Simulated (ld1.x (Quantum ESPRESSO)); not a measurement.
# Building the TM potential for nickel (Ni) (PBEsol, scalar-relativistic).

The input file (ld1.x (Quantum ESPRESSO) 7.5):

```
&input
   title='Ni', zed=28., rel=1, dft='PBESOL', iswitch=3,
   config='[Ar] 3d8 4s2 4p0',
   nld=3, rlderiv=3.15, eminld=-3.0, emaxld=5.0, deld=0.02
 /
 &inputp
   pseudotype=2, tm=.true., lloc=-1, rcloc=1.85,
   nlcc=.false.,
   file_pseudopw='Ni.UPF', file_wfcaegen='ae.wfc', file_wfcncgen='nc.wfc', file_beta='beta', file_chi='chi'
 /
3
4S  1  0   2.00   0.00  2.10  2.10  0.0
4P  2  1   0.00   0.00  2.90  2.90  0.0
3D  3  2   8.00   0.00  0.80  0.80  0.0
 &test
   configts(1)='3d8 4s2 4p0'
 /
```

Command:

```bash
ld1.x < Ni.in > Ni.out
```

The program printed (shortened: banner, matrices, multipoles, cross overlaps and the repeated all-electron block are left out):

```
Program LD1 v.7.5
     --------------------------- All-electron run ----------------------------

     Ni
     scalar relativistic calculation

     atomic number is 28.00
     dft =PBESOL   lsd =0 sic =0 latt =0  beta=0.20 tr2=1.0E-14
     Exchange-correlation= PBESOL
                           (   1   4  10   8   0   0   0)
     mesh =1195 r(mesh) =  98.77016 a.u. xmin = -7.00 dx = 0.01250
     1 Ry =  13.60569312 eV, c = 137.03599908

     n l     nl                  e(Ry)          e(Ha)          e(eV)
     1 0     1S 1( 2.00)      -603.0081      -301.5041     -8204.3437
     2 0     2S 1( 2.00)       -72.0919       -36.0459      -980.8602
     2 1     2P 1( 6.00)       -62.0452       -31.0226      -844.1684
     3 0     3S 1( 2.00)        -8.1420        -4.0710      -110.7772
     3 1     3P 1( 6.00)        -5.2371        -2.6186       -71.2545
     3 2     3D 1( 8.00)        -0.6542        -0.3271        -8.9004
     4 0     4S 1( 2.00)        -0.4162        -0.2081        -5.6621
     4 1     4P 1( 0.00)        -0.0876        -0.0438        -1.1922

     final scf error:  5.1E-15 reached in  39 iterations

     Etot =   -3038.473244 Ry,   -1519.236622 Ha,  -41340.534517 eV

     Ekin =    3080.334450 Ry,    1540.167225 Ha,   41910.085242 eV
     Encl =   -7295.645835 Ry,   -3647.822917 Ha,  -99262.318363 eV
     Eh   =    1300.641018 Ry,     650.320509 Ha,   17696.122551 eV
     Exc  =    -123.802877 Ry,     -61.901438 Ha,   -1684.423945 eV

     normalization and overlap integrals

     s(1S/1S) =  1.000000  <r> =   0.0541  <r2> =    0.0039  r(max) =   0.0353
     s(2S/2S) =  1.000000  <r> =   0.2451  <r2> =    0.0709  r(max) =   0.2055
     s(2P/2P) =  1.000000  <r> =   0.2154  <r2> =    0.0570  r(max) =   0.1641
     s(3S/3S) =  1.000000  <r> =   0.7406  <r2> =    0.6339  r(max) =   0.6410
     s(3P/3P) =  1.000000  <r> =   0.7790  <r2> =    0.7171  r(max) =   0.6491
     s(3D/3D) =  1.000000  <r> =   1.0113  <r2> =    1.3894  r(max) =   0.6252
     s(4S/4S) =  1.000000  <r> =   2.7945  <r2> =    9.1358  r(max) =   2.2374
     s(4P/4P) =  1.000000  <r> =   4.3319  <r2> =   22.9842  r(max) =   3.1355

     ------------------------ End of All-electron run ------------------------

     --------------------- Generating NC pseudopotential ---------------------

      Generating local potential from pseudized AE potential:
      Matching radius rcloc =   1.8500

      Local pseudo, rcloc= 1.855 Estimated cut-off energy=     7.14 Ry

      Wfc   4S  rcut= 2.102  Using Troullier-Martins method

      Wfc   4P  rcut= 2.909  Using Troullier-Martins method

      Wfc   3D  rcut= 0.793  Using Troullier-Martins method

     ------------------- End of pseudopotential generation -------------------

     Computing logarithmic derivative in   3.15524
     Message from routine run_pseudo:
     Warning: convergence not achieved
     Computing logarithmic derivative in   3.15524
     Computing the partial wave expansion
     R is outside the sphere for l=    0 j= 0.00
     R is outside the sphere for l=    1 j= 0.00
     R is outside the sphere for l=    2 j= 0.00

     ---------------------- Testing the pseudopotential ----------------------

     Ni
     scalar relativistic calculation

     atomic number is 28.00   valence charge is 10.00
     dft =PBESOL   lsd =0 sic =0 latt =0  beta=0.20 tr2=1.0E-14
     mesh =1195 r(mesh) =  98.77016 xmin = -7.00 dx = 0.01250

     n l     nl             e AE (Ry)        e PS (Ry)    De AE-PS (Ry)
     3 2     3D   1( 8.00)       -0.65417       -0.65410       -0.00007
     1 0     4S   1( 2.00)       -0.41616       -0.41616        0.00000
     2 1     4P   1( 0.00)       -0.08762       -0.08762        0.00000

     eps = 6.2E-13  iter =201

     Etot =   -3038.473244 Ry,   -1519.236622 Ha,  -41340.534517 eV
     Etotps =   -76.299189 Ry,     -38.149594 Ha,   -1038.103346 eV

     Ekin =     135.933071 Ry,      67.966536 Ha,    1849.463655 eV
     Encl =    -175.361390 Ry,     -87.680695 Ha,   -2385.913258 eV
     Ehrt =      74.052433 Ry,      37.026216 Ha,    1007.534673 eV
     Ecxc =     -12.456282 Ry,      -6.228141 Ha,    -169.476353 eV
     Epseu=     -98.467020 Ry,     -49.233510 Ha,   -1339.712063 eV

     ---------------------- End of pseudopotential test ----------------------
```

Generation and configuration tests took about 3.4 s on one core of a shared server CPU.

Transferability test of the new file with ld1.x, input:

```
&input
   title='Ni', zed=28., rel=1, dft='PBESOL', iswitch=2,
   config='[Ar] 3d8 4s2 4p0'
 /
 &test
   file_pseudo='Ni.UPF', nconf=8,
   configts(1)='3d8 4s2 4p0',
   configts(2)='3d8 4s1 4p0',
   configts(3)='3d8 4s0 4p0',
   configts(4)='3d7 4s0 4p0',
   configts(5)='3d6 4s0 4p0',
   configts(6)='3d8 4s1.5 4p0',
   configts(7)='3d9 4s0 4p0',
   configts(8)='3d7 4s2 4p1'
 /
```

```bash
ld1.x < Ni.test.in > Ni.test.out
```

Pseudopotential blocks of its output, shortened (energy terms left out; the distinct warnings before each block abridged to one line each):

```
     Warning: convergence not achieved
     ---------------------- Testing the pseudopotential ----------------------

     n l     nl             e AE (Ry)        e PS (Ry)    De AE-PS (Ry)
     3 2     3D   1( 8.00)       -0.65417       -0.65410       -0.00007
     1 0     4S   1( 2.00)       -0.41616       -0.41616        0.00000
     2 1     4P   1( 0.00)       -0.08762       -0.08762        0.00000

     eps = 1.3E-11  iter =201

     Etot =   -3038.473244 Ry,   -1519.236622 Ha,  -41340.534517 eV
     Etotps =   -76.299189 Ry,     -38.149594 Ha,   -1038.103346 eV

     ---------------------- End of pseudopotential test ----------------------

          Warning: convergence not achieved
     ---------------------- Testing the pseudopotential ----------------------

     n l     nl             e AE (Ry)        e PS (Ry)    De AE-PS (Ry)
     3 2     3D   1( 8.00)       -1.31961       -1.31334       -0.00627  !
     1 0     4S   1( 1.00)       -0.96845       -0.96902        0.00058
     2 1     4P   1( 0.00)       -0.55314       -0.55397        0.00084

     eps = 1.3E-12  iter =201

     Etot =   -3037.787020 Ry,   -1518.893510 Ha,  -41331.197968 eV
     Etotps =   -75.612623 Ry,     -37.806311 Ha,   -1028.762141 eV
     dEtot_ae =       0.686224 Ry
     dEtot_ps =       0.686566 Ry,   Delta E=      -0.000342 Ry

     ---------------------- End of pseudopotential test ----------------------

          ---------------------- Testing the pseudopotential ----------------------

     n l     nl             e AE (Ry)        e PS (Ry)    De AE-PS (Ry)
     3 2     3D   1( 8.00)       -2.08291       -2.06777       -0.01514  !
     1 0     4S   1( 0.00)       -1.57641       -1.57529       -0.00111
     2 1     4P   1( 0.00)       -1.08772       -1.08901        0.00129

     eps = 3.8E-15  iter =  7

     Etot =   -3036.518386 Ry,   -1518.259193 Ha,  -41313.937317 eV
     Etotps =   -74.343648 Ry,     -37.171824 Ha,   -1011.496859 eV
     dEtot_ae =       1.954858 Ry
     dEtot_ps =       1.955541 Ry,   Delta E=      -0.000683 Ry

     ---------------------- End of pseudopotential test ----------------------

          ---------------------- Testing the pseudopotential ----------------------

     n l     nl             e AE (Ry)        e PS (Ry)    De AE-PS (Ry)
     3 2     3D   1( 7.00)       -3.45662       -3.47674        0.02012  !
     1 0     4S   1( 0.00)       -2.43992       -2.44059        0.00067
     2 1     4P   1( 0.00)       -1.84973       -1.85066        0.00093

     eps = 2.7E-16  iter = 10

     Etot =   -3033.766837 Ry,   -1516.883419 Ha,  -41276.500594 eV
     Etotps =   -71.592654 Ry,     -35.796327 Ha,    -974.067677 eV
     dEtot_ae =       4.706407 Ry
     dEtot_ps =       4.706535 Ry,   Delta E=      -0.000128 Ry

     ---------------------- End of pseudopotential test ----------------------

          Warning: n=3, l=2 expected 0 nodes, found 1
     ---------------------- Testing the pseudopotential ----------------------

     n l     nl             e AE (Ry)        e PS (Ry)    De AE-PS (Ry)
     3 2     3D   1( 6.00)       -5.02992       -5.12203        0.09210  !
     1 0     4S   1( 0.00)       -3.40905       -3.51465        0.10560  !
     2 1     4P   1( 0.00)       -2.72761       -2.76042        0.03281  !

     eps = 3.7E-15  iter = 16

     Etot =   -3029.539189 Ry,   -1514.769595 Ha,  -41218.980514 eV
     Etotps =   -67.311393 Ry,     -33.655697 Ha,    -915.818157 eV
     dEtot_ae =       8.934054 Ry
     dEtot_ps =       8.987796 Ry,   Delta E=      -0.053741 Ry

     ---------------------- End of pseudopotential test ----------------------

          Warning: convergence not achieved
     ---------------------- Testing the pseudopotential ----------------------

     n l     nl             e AE (Ry)        e PS (Ry)    De AE-PS (Ry)
     3 2     3D   1( 8.00)       -0.97270       -0.96985       -0.00286
     1 0     4S   1( 1.50)       -0.68330       -0.68356        0.00026
     2 1     4P   1( 0.00)       -0.30815       -0.30841        0.00026

     eps = 1.3E-11  iter =201

     Etot =   -3038.199279 Ry,   -1519.099640 Ha,  -41336.807037 eV
     Etotps =   -76.025136 Ry,     -38.012568 Ha,   -1034.374664 eV
     dEtot_ae =       0.273965 Ry
     dEtot_ps =       0.274053 Ry,   Delta E=      -0.000088 Ry

     ---------------------- End of pseudopotential test ----------------------

          ---------------------- Testing the pseudopotential ----------------------

     n l     nl             e AE (Ry)        e PS (Ry)    De AE-PS (Ry)
     3 2     3D   1( 9.00)       -0.95142       -0.93522       -0.01619  !
     1 0     4S   1( 0.00)       -0.83906       -0.84932        0.01026  !
     2 1     4P   1( 0.00)       -0.46406       -0.47146        0.00740  !

     eps = 1.8E-15  iter = 11

     Etot =   -3038.012846 Ry,   -1519.006423 Ha,  -41334.270486 eV
     Etotps =   -75.820209 Ry,     -37.910104 Ha,   -1031.586495 eV
     dEtot_ae =       0.460398 Ry
     dEtot_ps =       0.478980 Ry,   Delta E=      -0.018582 Ry

     ---------------------- End of pseudopotential test ----------------------

          Warning: convergence not achieved
     ---------------------- Testing the pseudopotential ----------------------

     n l     nl             e AE (Ry)        e PS (Ry)    De AE-PS (Ry)
     3 2     3D   1( 7.00)       -1.19199       -1.22028        0.02830  !
     1 0     4S   1( 2.00)       -0.59447       -0.58993       -0.00454
     2 1     4P   1( 1.00)       -0.19200       -0.18910       -0.00289

     eps = 5.9E-12  iter =201

     Etot =   -3037.695744 Ry,   -1518.847872 Ha,  -41329.956093 eV
     Etotps =   -75.507518 Ry,     -37.753759 Ha,   -1027.332124 eV
     dEtot_ae =       0.777500 Ry
     dEtot_ps =       0.791670 Ry,   Delta E=      -0.014170 Ry

     ---------------------- End of pseudopotential test ----------------------
```
